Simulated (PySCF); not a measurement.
Lowest singlet excitation (eV) of eight silicon and germanium compounds: TDA-PBE beside TDA-CAM-B3LYP, computed with PySCF for isolated molecules in the bases named; differences from unrounded values. The eight are the first of their class met in an unordered collection, after screening for sound electronic states; none was chosen by its value. Each molecule has one DFT geometry for both levels.

| molecule | basis | TDA-CAM-B3LYP |
|---|---|---|
| Si(Cl)2(Me)(OH) (CH₄Cl₂OSi), SMILES C[Si](O)(Cl)Cl | def2-SVPD | 7.85 |
| C₂H₅FOSi₂, SMILES C1C([Si@@H](F)[SiH2]1)=O | def2-SVPD | 3.04 |
| C2H4ClFSi2, SMILES Cl[SiH2]C#C[SiH2]F | def2-SVPD | 5.17 |
| CH4N2OSi, SMILES O([SiH2]N)C#N | def2-SVPD | 7.21 |
| Si(F)(NHMe)(OH)2 (CH6FNO2Si), SMILES CN[Si](O)(O)F | def2-SVPD | 6.37 |
| Ge(H)(OH)2(OMe) (CH₆GeO₃), SMILES C[O][GeH]([OH])[OH] | def2-SVPD | 7.30 |
| CH10FNSi3, SMILES F[SiH2][Si@@H]([SiH2]C)N | def2-SVPD | 5.63 |
| Si(H)2(Me)(NHMe) (C2H9NSi), SMILES CN[SiH2]C | def2-SVPD | 5.97 |

Q: Estimate the TDA-PBE values and say how TDA-PBE differs from TDA-CAM-B3LYP over the set. (The exact figures need the calculation; the answer reports its results.)

A: 
```json
[
 {"molecule": "Si(Cl)2(Me)(OH) (CH₄Cl₂OSi), SMILES C[Si](O)(Cl)Cl", "TDA-PBE": "6.76", "difference": "-1.09"},
 {"molecule": "C₂H₅FOSi₂, SMILES C1C([Si@@H](F)[SiH2]1)=O", "TDA-PBE": "2.68", "difference": "-0.36"},
 {"molecule": "C2H4ClFSi2, SMILES Cl[SiH2]C#C[SiH2]F", "TDA-PBE": "4.84", "difference": "-0.33"},
 {"molecule": "CH4N2OSi, SMILES O([SiH2]N)C#N", "TDA-PBE": "6.00", "difference": "-1.20"},
 {"molecule": "Si(F)(NHMe)(OH)2 (CH6FNO2Si), SMILES CN[Si](O)(O)F", "TDA-PBE": "5.16", "difference": "-1.21"},
 {"molecule": "Ge(H)(OH)2(OMe) (CH₆GeO₃), SMILES C[O][GeH]([OH])[OH]", "TDA-PBE": "5.84", "difference": "-1.46"},
 {"molecule": "CH10FNSi3, SMILES F[SiH2][Si@@H]([SiH2]C)N", "TDA-PBE": "4.41", "difference": "-1.23"},
 {"molecule": "Si(H)2(Me)(NHMe) (C2H9NSi), SMILES CN[SiH2]C", "TDA-PBE": "5.16", "difference": "-0.80"}
]
```
TDA-PBE lies below TDA-CAM-B3LYP in 8 and above it in 0 of the eight; the mean signed difference is -0.96 and the largest -1.46 eV.
